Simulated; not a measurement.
Reactions of C2H6ClFSn, SMILES `C[C](F)(Cl)[SnH3]`.

Isolated molecules relaxed with PBE0-D4/def2-TZVP; ΔE leaves out vibrations. CCSD(T)/CBS adds triple-zeta CCSD(T) − MP2 to the extrapolated MP2 energy (def2 sets, frozen cores). This one scheme is used for every species. Elements past krypton have def2 core potentials. For Sn outer-core shells are correlated without core-valence functions, which leaves a few kJ/mol of doubt a bond. Each species was taken in one conformer, which may not be the lowest. Close contacts that the SMILES don't draw, and that count in the energies: Cl···B 2.08 Å in `BC(C)(F)Cl`.

Question: Order these by ΔE at CCSD(T)/CBS, lowest first. (Estimate.)
A. `C[C](F)(Cl)[SnH3]` + `F[SiH2]Cl` → `F[SiH2][SnH3]` + `CC(F)(Cl)Cl`
B. `C[C](F)(Cl)[SnH3]` + `BOC[SiH3]` → `[SiH3]C[O][SnH3]` + `BC(C)(F)Cl`
C. `C[C](F)(Cl)[SnH3]` + `C=CNCF` → `FC[NH][SnH3]` + `C=CC(C)(F)Cl`
D. `C[C](F)(Cl)[SnH3]` + `NCF` → `FC[NH][SnH3]` + `CC(F)Cl`
E. `C[C](F)(Cl)[SnH3]` + `C=CSC` → `C[S][SnH3]` + `C=CC(C)(F)Cl`
F. `C[C](F)(Cl)[SnH3]` + `FCS` → `FC[S][SnH3]` + `CC(F)Cl`
G. `C[C](F)(Cl)[SnH3]` + `CC(O)Cl` → `C[CH](O)[SnH3]` + `CC(F)(Cl)Cl`
H. `C[C](F)(Cl)[SnH3]` + H–F → `CC(F)(F)Cl` + `[SnH4]`

Answer: E (-104.4 kJ/mol), F (-95.1 kJ/mol), C (-51.8 kJ/mol), D (-29.5 kJ/mol), H (+17.0 kJ/mol), G (+30.5 kJ/mol), B (+83.2 kJ/mol), A (+120.2 kJ/mol).

Largest T1 diagnostic: 0.014, for `BOC[SiH3]`.

Wall times of runs on species here (2 to 12 atoms): PBE0-D4/def2-TZVP relaxation (21 runs), 0.76 to 62 s each on 2 to 4 threads, plus one NVIDIA H100 GPU for 2 of the runs; PBE0-D4/def2-TZVP vibrational analysis (14 runs), 1.2 s to 3.3 min each on 2 to 4 threads. They ran on various AMD EPYC, Arm Neoverse and Intel Xeon processors (where recorded). Some hosts and some GPUs were shared, and the program was a development build.
